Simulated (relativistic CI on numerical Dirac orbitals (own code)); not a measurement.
**One change at a time: Ds¹⁰⁺**

Base calculation: Dirac-Coulomb-Breit CI, separate exchange-only KLI orbitals for each configuration, model QED, unscaled Slater integrals.

Configuration list (outside the closed core [Xe] 4f14 5d10): 5f14 6s2 6p6, 5f14 6s2 6p5 6d, 5f14 6s2 6p5 6f, 5f13 6s2 6p6 6d, 5f14 6s 6p6 6d, 5f14 6s2 6p5 7s, 5f13 6s2 6p6 5g, 5f13 6s2 6p6 7s, 5f14 6s2 6p5 6g, 5f14 6s2 6p5 7p, 5f13 6s2 6p6 7p, 5f14 6s 6p6 6f. Double excitations out of closed p, d and f shells are left out; levels of such configurations are missing from the list, as are those of other unlisted configurations, and high levels can miss mixing partners.

Variants: (1) Breit term removed. Shifts of the energy above 5f14 6s2 6p6 1S_0, in cm⁻¹, for the lowest level and the first level of each name with at least 55 % of one term (blank where a level changes its place among those of its configuration and J or its character, or is not in the variant):

```
                Level    Base   Δ(1)
    5f14 6s2 6p6 1S_0       0      0
5f14 6s2 6p5 6d 3P°_0  357250   +502
5f14 6s2 6p5 6d 3P°_1  368717   +579
5f14 6s2 6p5 6d 3F°_3  379217   +535
5f14 6s2 6p5 6d 3D°_2  382610   +531
5f14 6s2 6p5 6d 3F°_4  403200  +1150
5f14 6s2 6p5 6d 3D°_3  424778  +1142
5f13 6s2 6p6 6d 3P°_2  507125  -2658
5f14 6s2 6p5 7s 3P°_2  530111   +224
5f14 6s2 6p5 7s 1P°_1  537215   +296
5f13 6s2 6p6 6d 3H°_6  548368  -2112
5f13 6s2 6p6 6d 3P°_1  548924  -1863
5f13 6s2 6p6 6d 3H°_4  555921  -1720
5f13 6s2 6p6 6d 3G°_5  561463  -2145
```

At this charge transitions that keep the count of f electrons are usually good to a few per cent. Levels and lines within the n = 5 or 6 shells can be off by up to 10 % or somewhat more, and those that change n by about 2 %, since core polarisation is missing. Levels that differ in their count of f electrons can be misplaced by several ten thousand cm⁻¹, since the correlation energy of f electrons is missing or only estimated; rates across such gaps can be off by orders of magnitude.

Ionisation energy from one configuration of each of the two ions, the ground ones as tabulated or assumed: base 210.942 eV; Breit term removed 210.7 eV. The NIST ASD value (theoretical) is 216 ± 2.4 eV. The gap of more than 2 % comes from missing correlation, or from a tabulated value that is itself an estimate.

LS names give the leading component of a level, which can be under half, so a name can repeat, a term be missing and a line seem to break the LS rules.

Timing: of two timed runs behind this, the shorter needed 1.1 s of wall time and the longer 1.2 s, on one thread of Intel Xeon 6975P-C (Granite Rapids). The hosts were shared with other jobs, which can slow a run.
